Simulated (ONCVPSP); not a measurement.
**Hardness and transferability of assorted potentials**

Generated with ld1.x 7.5 (TM, RRKJ, ultrasoft, PAW), atompaw 4.2 or ONCVPSP 4.0.1. The cutoff is in Ry: for ld1.x and atompaw files where the sum of valence levels is converged to 10 mRy in a Bessel basis, for ONCV files where the hardest occupied wave has 1 mHa per electron of residual kinetic energy. The error is the largest all-electron minus pseudo excitation energy over each file’s own test configurations (ionisations up to +4, promotions, holes and added fractions of an electron), all of which were solved. The labels leave out finer settings (local radius, basis sizes, second energies), which also bear on the numbers. Spin-polarised tests are not counted. The rows are a selection from randomly drawn settings: files with unsolved tests, undetermined cutoffs or missed reference levels are left out.

A true bound ghost makes a file unfit for plane-wave use even where its test errors are small: the radial tests pick states by their node count and pass the ghost by.

| element | potential | cutoff (Ry) | largest error (meV) | bound ghosts |
| --- | --- | --- | --- | --- |
| Cd | ONCV, PBE, scalar-relativistic, rc 1.25/1.05/1.70/1.35 (spdf), local smoothed, core correction yes, reference 4s2 4p6 4d10 5s0.5, qcut 11.1/9.2/8.8/9.4, projectors 3/2/3/2 | 84 | +11 | none |
| Lu | ONCV, PBEsol, scalar-relativistic, rc 1.65/2.75/3.40/0.55 (spdf), local smoothed, core correction no, reference 4f14 5s2 5p6 5d1 6s1 6p1, qcut 6.9/4.6/5.3/20.3, projectors 2/2/3/1 | 1772 | -105 | s, p, d |
| Hg | ONCV, Wu-Cohen, scalar-relativistic, rc 1.70/1.20/1.40 (spd), local smoothed, core correction yes, reference 5s2 5p6 5d10 6s2, qcut 6.8/8.1/7.4, projectors 2/2/2 | 109 | -52 | none |
| Pu | ONCV, PBE, scalar-relativistic, rc 3.24/1.98/4.80/1.38 (spdf), local smoothed, core correction yes, reference 5f5 6s2 6p6 6d1 7s2, qcut 5.7/5.1/4.6/11.1, projectors 2/2/2/2 | 104 | -106 | s |

(1) Fill in the row for Sb: ONCV, LDA (Perdew-Wang 92), scalar-relativistic, rc 2.05/2.55/1.45 (spd), local smoothed, core correction yes, reference 4d10 5s2 5p3, qcut 2.9/3.3/9.1, projectors 1/2/2.

(2) Fill in the row for Ni: ONCV, LDA (Perdew-Wang 92), scalar-relativistic, rc 1.05/1.20/1.60 (spd), local smoothed, core correction yes, reference 3s2 3p6 3d8 4s1, qcut 9.7/11.6/10.4, projectors 2/2/2.

(3) Fill in the row for Os: ONCV, PBEsol, scalar-relativistic, rc 1.85/1.35/2.60 (spd), local smoothed, core correction yes, reference 5s2 5p6 5d6 6s2, qcut 6.6/5.4/6.2, projectors 2/2/2.

## Answers

(1) cutoff 69 Ry, largest error -19 meV, bound ghosts: s.

(2) cutoff 136 Ry, largest error +66 meV, bound ghosts: none.

(3) cutoff 142 Ry, largest error -22 meV, bound ghosts: none.

Time and hardware: 7 timed runs behind this took 2.8 to 10 s of wall time each (median 3.6 s), on one thread (processor not recorded).
